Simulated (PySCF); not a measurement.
C₂H₅ClO₂Si.
Numbering: `[OH:1][Si@@H:2]1[O:3][CH2:4][C@@H:5]1[Cl:6]` (hydrogens: H7 on O1; H8 on Si2; H9, H10 on C4; H11 on C5)

Method used: PBE0-D3(BJ)/def2-SVP geometry optimisation, gas phase in PySCF 2.14.0.

Task: Give the optimised bond lengths and angles.

Result: 
```json
{"bond": "O1–Si2", "length (bohr)": "3.103", "order": "single"}
{"bond": "Si2–O3", "length (bohr)": "3.188", "order": "single"}
{"bond": "O3–C4", "length (bohr)": "2.709", "order": "single"}
{"bond": "C4–C5", "length (bohr)": "2.911", "order": "single"}
{"bond": "C5–Cl6", "length (bohr)": "3.393", "order": "single"}
{"bond": "Si2–C5", "length (bohr)": "3.598", "order": "single"}
{"bond": "O1–H7", "length (bohr)": "1.825", "order": "single"}
{"bond": "Si2–H8", "length (bohr)": "2.795", "order": "single"}
{"bond": "C4–H9", "length (bohr)": "2.083", "order": "single"}
{"bond": "C4–H10", "length (bohr)": "2.086", "order": "single"}
{"bond": "C5–H11", "length (bohr)": "2.072", "order": "single"}
```

Orders are formal, as drawn. A selection of angles:
```json
{"angle": "Si2–O1–H7", "degrees": "114.5"}
{"angle": "O1–Si2–O3", "degrees": "117.8"}
{"angle": "O1–Si2–C5", "degrees": "115.1"}
{"angle": "O1–Si2–H8", "degrees": "105.9"}
{"angle": "O3–Si2–C5", "degrees": "79.8"}
{"angle": "O3–Si2–H8", "degrees": "114.3"}
{"angle": "C5–Si2–H8", "degrees": "122.9"}
{"angle": "Si2–O3–C4", "degrees": "94.9"}
{"angle": "O3–C4–C5", "degrees": "101.8"}
{"angle": "O3–C4–H9", "degrees": "111.1"}
{"angle": "O3–C4–H10", "degrees": "110.5"}
{"angle": "C5–C4–H9", "degrees": "112.9"}
{"angle": "C5–C4–H10", "degrees": "111.7"}
{"angle": "H9–C4–H10", "degrees": "108.6"}
{"angle": "C4–C5–Cl6", "degrees": "113.6"}
{"angle": "C4–C5–H11", "degrees": "115.9"}
{"angle": "Cl6–C5–H11", "degrees": "107.7"}
{"angle": "Si2–C5–C4", "degrees": "83.3"}
{"angle": "Si2–C5–Cl6", "degrees": "111.4"}
{"angle": "Si2–C5–H11", "degrees": "123.4"}
```

Dihedral angles: O1–Si2–O3–C4 -116° (anticlinal); Si2–O3–C4–C5 4° (synperiplanar); O3–C4–C5–Cl6 107° (anticlinal); O1–Si2–C5–C4 119° (anticlinal); H7–O1–Si2–O3 66° (synclinal).

Of the pairs four or more bonds apart, Cl6···H7 is among the closest relative to their van der Waals radii: 2.76 Å, 94 % of the sum of Bondi's values. O1 (silanol oxygen) is bent (angle 114.5°). Si2 (oxygen-bound silicon) has angles from 79.8° to 122.9°. The 4-membered ring Si2–O3–C4–C5 has internal angles of 79.8° to 101.8°; it is almost planar, 0.02 Å rms from its mean plane, widest ring torsion 4°. The O–Si distances run from 1.642 Å (O1–Si2, drawn single) to 1.687 Å (Si2–O3, drawn single), a spread of 0.045 Å.

Point group: C1 (no symmetry element, even within 0.4 Å). No PBE0-D3(BJ)/def2-SVP frequencies stand behind this structure, so it isn't proved a minimum. The numbers are those of one conformer (H–O1–Si2–O3 66°).

Time and hardware: the PBE0-D3(BJ)/def2-SVP geometry optimisation behind this (11 atoms in its input) needed 40 s (wall time) on one thread of Arm Neoverse V1, with a peak memory of 0.52 GiB. The host was shared with other jobs.
